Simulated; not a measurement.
An input meant for Cu(NCMe)Cl (C₂H₃ClCuN) (charge 0, singlet; atoms displaced at random, 0.15 Å in each coordinate).

```yaml
crystal:
  periodic: [true, true, true]
  atoms:
    - {symbol: Cu, position_ang: [-0.143001, 0.065094, -2.444305]}
    - {symbol: N, position_ang: [0.191475, -0.049703, -1.015443]}
    - {symbol: C, position_ang: [0.120154, 0.086455, 0.437829]}
    - {symbol: C, position_ang: [0.232928, 0.147545, 1.721584]}
    - {symbol: H, position_ang: [0.342398, 0.861896, 2.130875]}
    - {symbol: H, position_ang: [0.712496, -0.858603, 2.100321]}
    - {symbol: H, position_ang: [-0.799174, -0.089909, 1.995794]}
    - {symbol: Cl, position_ang: [-0.271571, -0.091616, -4.914985]}
basis:
  gaussian: {orbitals: def2-SVPD}
hamiltonian: {xc: {name: r2SCANh}, dispersion: d3bj}
scf: {lower_state_search: off}
output: {forces: true}
```

```sh
$ dft run in.yaml --threads 4 --pin off --events-out ev --progress --plain --max-ram 3916MiB
```

Shortened log:

```
Error: YAML parse error: error: line 2 column 3: crystal: missing field `lattice` (a structure is typed as `lattice` and `atoms`, a molecule's as `atoms` in Å alone, or read from a run's directory, `checkpoint`)
 --> <input>:2:3
1 | crystal:
2 |   periodic: [true, true, true]
3 |   atoms:
4 |     - {symbol: Cu, position_ang: [-0.143001, 0.065094, -2.444305]}
```

In this input the species is marked periodic without a cell. The program refused the input.

Cost: the calculation behind this (8 atoms in its input) lasted 0.05 s of wall time on 4 threads of Arm Neoverse V2. The host was shared with other jobs. The program was a development build.
